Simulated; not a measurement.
Values are calculated unless marked as measured or tabulated.
The plutonium ion Pu7+, configuration [Hg] 5f3 6p4.

Level of theory: non-relativistic Kohn-Sham, LB94 model potential, spin-polarised, spherical densities, point nucleus; open shells are filled with parallel spins first (spin-orbit coupling, left out, can overturn this in heavy ions); relativity is left out, which matters for an element this heavy (a radial shooting solver on a logarithmic mesh with Libxc functionals).

Energy parts (eV):
| part | energy |
|---|---|
| kinetic | 735935.13 |
| electron-nucleus | -1736637.69 |
| Hartree | 278146.76 |
(The LB94 potential has no energy functional, so no total or exchange-correlation energy is given.)

Orbitals (lengths in bohr, moments of r in powers of bohr; <r^-3> diverges for s and p1/2; r(90%) holds 90 % of the orbital's charge):
1s up: occ. 1; eigenvalue (eV) -105385.1; <r> 0.01607; <1/r> 93.48; r(90%) 0.0285
1s down: occ. 1; eigenvalue (eV) -105385.1; <r> 0.01607; <1/r> 93.48; r(90%) 0.0285
2s up: occ. 1; eigenvalue (eV) -18456.96; <r> 0.06720; <1/r> 22.19; r(90%) 0.103
2s down: occ. 1; eigenvalue (eV) -18456.94; <r> 0.06720; <1/r> 22.19; r(90%) 0.103
2p up: occ. 3; eigenvalue (eV) -17881.90; <r> 0.05663; <1/r> 22.25; <r^-3> 30220; r(90%) 0.0912
2p down: occ. 3; eigenvalue (eV) -17881.82; <r> 0.05663; <1/r> 22.25; <r^-3> 30220; r(90%) 0.0912
3s up: occ. 1; eigenvalue (eV) -4767.701; <r> 0.1670; <1/r> 8.755; r(90%) 0.243
3s down: occ. 1; eigenvalue (eV) -4767.393; <r> 0.1670; <1/r> 8.755; r(90%) 0.243
3p up: occ. 3; eigenvalue (eV) -4482.874; <r> 0.1582; <1/r> 8.726; <r^-3> 6871; r(90%) 0.235
3p down: occ. 3; eigenvalue (eV) -4482.597; <r> 0.1582; <1/r> 8.727; <r^-3> 6872; r(90%) 0.235
3d up: occ. 5; eigenvalue (eV) -3948.632; <r> 0.1369; <1/r> 8.683; <r^-3> 1254; r(90%) 0.211
3d down: occ. 5; eigenvalue (eV) -3948.467; <r> 0.1369; <1/r> 8.683; <r^-3> 1254; r(90%) 0.211
4s up: occ. 1; eigenvalue (eV) -1294.916; <r> 0.3555; <1/r> 3.969; r(90%) 0.505
4s down: occ. 1; eigenvalue (eV) -1294.722; <r> 0.3555; <1/r> 3.968; r(90%) 0.505
4p up: occ. 3; eigenvalue (eV) -1161.971; <r> 0.3544; <1/r> 3.898; <r^-3> 1779; r(90%) 0.509
4p down: occ. 3; eigenvalue (eV) -1161.768; <r> 0.3545; <1/r> 3.897; <r^-3> 1778; r(90%) 0.509
4d up: occ. 5; eigenvalue (eV) -913.4634; <r> 0.3495; <1/r> 3.757; <r^-3> 300.0; r(90%) 0.514
4d down: occ. 5; eigenvalue (eV) -913.2288; <r> 0.3496; <1/r> 3.755; <r^-3> 299.7; r(90%) 0.514
4f up: occ. 7; eigenvalue (eV) -568.6332; <r> 0.3339; <1/r> 3.536; <r^-3> 78.57; r(90%) 0.513
4f down: occ. 7; eigenvalue (eV) -568.3128; <r> 0.3340; <1/r> 3.535; <r^-3> 78.52; r(90%) 0.513
5s up: occ. 1; eigenvalue (eV) -359.0609; <r> 0.7261; <1/r> 1.869; r(90%) 1.02
5s down: occ. 1; eigenvalue (eV) -358.5581; <r> 0.7256; <1/r> 1.871; r(90%) 1.02
5p up: occ. 3; eigenvalue (eV) -306.7588; <r> 0.7543; <1/r> 1.783; <r^-3> 441.3; r(90%) 1.07
5p down: occ. 3; eigenvalue (eV) -306.2184; <r> 0.7538; <1/r> 1.785; <r^-3> 442.6; r(90%) 1.07
5d up: occ. 5; eigenvalue (eV) -214.6604; <r> 0.8279; <1/r> 1.593; <r^-3> 63.08; r(90%) 1.20
5d down: occ. 5; eigenvalue (eV) -214.0354; <r> 0.8268; <1/r> 1.596; <r^-3> 63.36; r(90%) 1.19
5f up: occ. 3; eigenvalue (eV) -107.1166; <r> 1.062; <1/r> 1.211; <r^-3> 10.19; r(90%) 1.61
5f down: occ. 0; eigenvalue (eV) -106.1662; <r> 1.055; <1/r> 1.219; <r^-3> 10.35; r(90%) 1.59
6s up: occ. 1; eigenvalue (eV) -125.0433; <r> 1.495; <1/r> 0.8735; r(90%) 2.09
6s down: occ. 1; eigenvalue (eV) -123.3534; <r> 1.489; <1/r> 0.8787; r(90%) 2.09
6p up: occ. 3; eigenvalue (eV) -107.8583; <r> 1.612; <1/r> 0.8048; <r^-3> 97.84; r(90%) 2.26
6p down: occ. 1; eigenvalue (eV) -106.0418; <r> 1.609; <1/r> 0.8084; <r^-3> 99.35; r(90%) 2.26
6d up: occ. 0; eigenvalue (eV) -80.2292; <r> 1.913; <1/r> 0.6704; <r^-3> 11.99; r(90%) 2.70
6d down: occ. 0; eigenvalue (eV) -78.3731; <r> 1.922; <1/r> 0.6681; <r^-3> 11.94; r(90%) 2.72
7s up: occ. 0; eigenvalue (eV) -64.0981; <r> 2.696; <1/r> 0.4863; r(90%) 3.71
7s down: occ. 0; eigenvalue (eV) -63.0798; <r> 2.718; <1/r> 0.4811; r(90%) 3.74

The highest occupied level is 6p down at -106.04 eV. The configuration is held as typed, so some empty levels lie below it. The electron density at the nucleus is 6.002e+05 e/bohr^3. The spin density at the nucleus is -2.425 e/bohr^3 (1s -0.255, 2s 0.268, 3s -0.625, 4s 1.631, 5s -1.370, 6s -2.074). The density falls to 0.001 e/bohr^3 at r = 3.08 bohr.

The calculation behind this took 0.56 s of wall time on one thread (processor not recorded).
